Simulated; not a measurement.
Th76+, configuration [Ne] 3s2 3p2 (the NIST ground configuration).

All-electron calculation, Dirac Kohn-Sham, BLYP, spin-unpolarised, spherical densities, finite nucleus; open shells fill j = l - 1/2 first; Fermi nuclear charge, rms radius 5.7848 fm. Program: a radial shooting solver on a logarithmic mesh with Libxc functionals.

Energy parts (hartree):
| part | energy |
|---|---|
| total | -18908.7410 |
| kinetic | 24171.1781 |
| electron-nucleus | -44333.7594 |
| Hartree | 1462.0879 |
| exchange-correlation | -208.2476 |

Orbitals (lengths in bohr, moments of r in powers of bohr; r(max) is where P^2 peaks; r(90%) holds 90 % of the orbital's charge):
[
 {"orbital": "1s1/2", "occ.": "2", "eigenvalue (hartree)": "-4292.790", "r(max)": "0.008451", "<1/r>": "117.8", "r(90%)": "0.0260", "<r^4>": "2.199e-07"},
 {"orbital": "2s1/2", "occ.": "2", "eigenvalue (hartree)": "-997.6241", "r(max)": "0.04994", "<1/r>": "30.01", "r(90%)": "0.0912", "<r^4>": "0.00002864"},
 {"orbital": "2p1/2", "occ.": "2", "eigenvalue (hartree)": "-974.5333", "r(max)": "0.03578", "<1/r>": "29.92", "r(90%)": "0.0790", "<r^4>": "0.00001633"},
 {"orbital": "2p3/2", "occ.": "4", "eigenvalue (hartree)": "-845.3473", "r(max)": "0.04431", "<1/r>": "22.49", "r(90%)": "0.0916", "<r^4>": "0.00002922"},
 {"orbital": "3s1/2", "occ.": "2", "eigenvalue (hartree)": "-403.1620", "r(max)": "0.1353", "<1/r>": "11.85", "r(90%)": "0.208", "<r^4>": "0.0007876"},
 {"orbital": "3p1/2", "occ.": "2", "eigenvalue (hartree)": "-394.7335", "r(max)": "0.1246", "<1/r>": "11.76", "r(90%)": "0.198", "<r^4>": "0.0006421"},
 {"orbital": "3p3/2", "occ.": "0", "eigenvalue (hartree)": "-359.5830", "r(max)": "0.1395", "<1/r>": "9.715", "r(90%)": "0.217", "<r^4>": "0.0009365"},
 {"orbital": "3d3/2", "occ.": "0", "eigenvalue (hartree)": "-349.1673", "r(max)": "0.1054", "<1/r>": "9.562", "r(90%)": "0.190", "<r^4>": "0.0005313"},
 {"orbital": "3d5/2", "occ.": "0", "eigenvalue (hartree)": "-341.3401", "r(max)": "0.1094", "<1/r>": "9.137", "r(90%)": "0.195", "<r^4>": "0.0005933"},
 {"orbital": "4s1/2", "occ.": "0", "eigenvalue (hartree)": "-215.3520", "r(max)": "0.2702", "<1/r>": "6.099", "r(90%)": "0.380", "<r^4>": "0.009128"},
 {"orbital": "4p1/2", "occ.": "0", "eigenvalue (hartree)": "-211.6794", "r(max)": "0.2615", "<1/r>": "6.067", "r(90%)": "0.373", "<r^4>": "0.008329"},
 {"orbital": "4p3/2", "occ.": "0", "eigenvalue (hartree)": "-197.9826", "r(max)": "0.2835", "<1/r>": "5.238", "r(90%)": "0.400", "<r^4>": "0.01108"}
]

The highest occupied level is 3p1/2 at -10741.2 eV. The density falls to 0.001 e/bohr^3 at r = 0.44 bohr.

The calculation behind this needed 0.07 s of wall time on one thread (processor not recorded).
